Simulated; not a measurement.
The numbers below are computed, except where a source is named.
Correlation energies from several functionals, in hartree. Species: Hg2+ [Xe] 4f14 5d10; He [He]; F2+ [He] 2s2 2p3; Lr3+ [Rn] 5f14; As [Ar] 3d10 4s2 4p3. Code: a radial shooting solver on a logarithmic mesh with Libxc functionals. Model: non-relativistic Kohn-Sham, exchange-only LDA, spin-polarised, spherical densities, point nucleus. Every spin shell is full or empty, so the densities are truly spherical. Functionals are evaluated on that one density, not self-consistently.

functional     Hg2+         He       F2+     Lr3+       As
PW92        -8.2402   -0.11055  -0.48556  -10.977  -2.9243
PZ          -8.2466   -0.11039  -0.47745  -10.992  -2.9187
Chachiyo    -8.1508   -0.10753  -0.46960  -10.869  -2.8794
P86         -5.4447  -0.042864  -0.21337  -7.3972  -1.7695
PW91        -5.2063  -0.044591  -0.21715  -7.0771  -1.6886
revTPSS     -4.8897  -0.045208  -0.20621  -6.6570  -1.5824
SCAN        -4.8763  -0.037539  -0.19563  -6.6775  -1.5683
B95         -6.0246  -0.041166  -0.22115  -8.2970  -1.8563

Cost: 5 timed runs behind this needed 0.05 to 0.33 s of wall time each (median 0.18 s), on one thread of Arm Neoverse V2. The hosts were shared, so the times are rough.
